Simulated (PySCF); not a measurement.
Caution: the highest occupied level lies above zero: the isolated polyanion is unbound against loss of an electron, or held by its Coulomb barrier alone, so the level follows the basis.  The multiplicity was assumed; other spin states weren't computed. def2 core potentials replace the inner electrons of Mo. The geometry has D3 symmetry (within 0.05 Å) and had no frequency check at the DFT level, so a distortion to lower symmetry isn't ruled out.

Delta-SCF ions had no search for a lower state. 

Z-matrix (Å, degrees):
```
Mo
S 1 2.4263
C 2 1.7527 1 108.19
C 3 1.3647 2 121.01 1 -0.05
H 4 1.1071 3 121.76 2 -179.35
H 3 1.1071 4 121.76 5 1.22
S 4 1.7527 5 117.23 3 -179.45
S 1 2.4263 2 151.23 3 -60.45
C 8 1.7527 1 108.19 2 -60.47
C 9 1.3647 8 121.01 1 -0.06
H 10 1.1071 9 121.76 8 -179.35
H 9 1.1071 10 121.76 11 1.22
S 10 1.7527 11 117.23 9 -179.45
S 1 2.4263 2 118.85 3 78.22
C 14 1.7527 1 108.20 2 78.22
C 15 1.3647 14 121.01 1 -0.05
H 15 1.1071 16 121.76 14 -179.43
H 16 1.1071 15 121.76 17 1.22
S 16 1.7527 18 117.23 15 -179.45
```
Charge -2, spin multiplicity 1.

Task: Predict the vertical detachment energy (Delta-SCF), total energy and HOMO from TPSSh-D3(BJ)/def2-SVPD // PBE-D3(BJ)/def2-SVP (PySCF).

Result: 
- vertical detachment energy (Delta-SCF) = -1.06 eV
- total energy = -73174.25 eV
- HOMO = 2.66 eV
